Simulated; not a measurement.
No57+, configuration [Kr] 4d9. All-electron calculation, scalar-relativistic Kohn-Sham, SCAN, spin-polarised, spherical densities, finite nucleus; open shells are filled with parallel spins first (spin-orbit coupling, left out, can overturn this in heavy ions); meta-GGA in the generalised Kohn-Sham scheme; Fermi nuclear charge, rms radius 5.9 fm (estimated from 0.836 A^(1/3) + 0.57 fm). Program: a radial shooting solver on a logarithmic mesh with Libxc functionals.

Radial electron density D(r) = 4 pi r^2 rho(r):

| r (bohr) | D(r) (e/bohr) | spin D(r) |
|---|---|---|
| 0.001133 | 44.65 | 0.0000273 |
| 0.001277 | 50.93 | 0.0000309 |
| 0.00144 | 57.85 | 0.0000349 |
| 0.001611 | 64.89 | 0.0000389 |
| 0.001816 | 73.02 | 0.0000434 |
| 0.002048 | 81.71 | 0.0000483 |
| 0.002309 | 90.85 | 0.0000534 |
| 0.002603 | 100.3 | 0.0000589 |
| 0.002935 | 109.9 | 0.0000649 |
| 0.003283 | 118.7 | 0.0000714 |
| 0.003701 | 127.6 | 0.0000803 |
| 0.004173 | 135.8 | 0.0000932 |
| 0.004705 | 142.9 | 0.000114 |
| 0.005305 | 148.3 | 0.000150 |
| 0.005981 | 151.8 | 0.000215 |
| 0.006744 | 153.2 | 0.000335 |
| 0.007543 | 152.5 | 0.000534 |
| 0.008505 | 149.7 | 0.000917 |
| 0.009589 | 145.3 | 0.00161 |
| 0.01081 | 140.2 | 0.00289 |
| 0.01219 | 135.5 | 0.00509 |
| 0.01374 | 132.5 | 0.00891 |
| 0.01537 | 132.5 | 0.0150 |
| 0.01733 | 136.6 | 0.0258 |
| 0.01954 | 145.4 | 0.0438 |
| 0.02204 | 158.5 | 0.0731 |
| 0.02484 | 174.2 | 0.120 |
| 0.02801 | 189.8 | 0.192 |
| 0.03133 | 201.2 | 0.290 |
| 0.03533 | 207.0 | 0.439 |
| 0.03983 | 204.7 | 0.642 |
| 0.04491 | 194.7 | 0.902 |
| 0.05063 | 180.7 | 1.21 |
| 0.05709 | 168.4 | 1.54 |
| 0.06386 | 163.2 | 1.81 |
| 0.072 | 167.1 | 1.99 |
| 0.08118 | 178.6 | 1.97 |
| 0.09153 | 190.5 | 1.70 |
| 0.1032 | 193.1 | 1.17 |
| 0.1164 | 179.9 | 0.545 |
| 0.1312 | 152.0 | 0.0661 |
| 0.1467 | 120.9 | 0.0311 |
| 0.1654 | 94.23 | 0.621 |
| 0.1865 | 82.86 | 1.83 |
| 0.2103 | 85.54 | 3.29 |
| 0.2371 | 92.12 | 4.47 |
| 0.2674 | 90.99 | 4.86 |
| 0.2991 | 78.46 | 4.40 |
| 0.3372 | 56.31 | 3.29 |
| 0.3802 | 33.27 | 2.02 |
| 0.4286 | 15.94 | 1.01 |
| 0.4833 | 6.092 | 0.403 |
| 0.5449 | 1.818 | 0.126 |
| 0.6095 | 0.4607 | 0.0334 |
| 0.6872 | 0.07927 | 0.00601 |
| 0.7748 | 0.009789 | 0.000775 |
| 0.8736 | 0.0008348 | 0.0000688 |

D(r) has 4 maxima, at r = 0.00685, 0.0362, 0.0999, 0.249 bohr, and minima at 0.0145, 0.0649, 0.191 bohr, inside which lie 1.80, 10.81, 28.99 electrons.

Time and hardware: the calculation behind this took 0.19 s of wall time on one thread (processor not recorded).
